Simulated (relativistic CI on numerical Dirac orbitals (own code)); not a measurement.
**Judd-Ofelt analysis for Es5+**

Computed by Dirac-Coulomb-Breit CI, separate exchange-only KLI orbitals for each configuration, model QED, valence Slater integrals scaled by 0.75 (own radial code, finite nucleus).

Configuration 5f⁸ alone, in intermediate coupling. Take Ω₂ = 1.68, Ω₄ = 3.02, Ω₆ = 5.94 (10⁻²⁰ cm²) and refractive index n = 1.89 as given. A_ED = 64π⁴e²ν³ n(n² + 2)²/[27h(2J + 1)] Σ Ω_λ |U^λ|², in Gaussian units with ν in cm⁻¹, and A_MD is n³ times the free-ion magnetic-dipole rate; a dash marks a rate that is forbidden or under 2 % of the level's free-ion decay.

Emitting level ⁷F5 at 7506 cm⁻¹ (radiative decay alone: multiphonon quenching in a host is left out, and the level can lie too high or too low):

```csv
To,ν (cm⁻¹),U² squared,U⁴ squared,U⁶ squared,Free-ion A(M1) (s⁻¹)
⁷F6,7506,0.4448,0.5145,0.0392,16.7
⁵D4,3154,0.2176,0.0013,0.2338,0.927
```

(1) Give the rates, branching ratios and the radiative lifetime.

## Answers

(1) The rates are:

| To | λ (nm) | A_ED (s⁻¹) | A_MD (s⁻¹) | β (%) |
| --- | --- | --- | --- | --- |
| ⁷F6 | 1332 | 460 | 113 | 95.0 |
| ⁵D4 | 3170 | 23.7 | 6.26 | 5.0 |

τ_rad = 1.66e-03 s. Computed level positions enter as ν³, so measured ones would change the rates. For the strongest line (1332 nm) and an assumed effective width Δλ = 53 nm (300 cm⁻¹), the Füchtbauer-Ladenburg formula σ = λ⁴A/(8πcn²Δλ) gives a peak emission cross-section of 1.3 × 10⁻²⁰ cm². The line to ⁷F6 has a large U² element and is therefore hypersensitive to the surroundings through Ω₂.

The run behind this needed 0.41 s of wall time on one thread (processor not recorded).
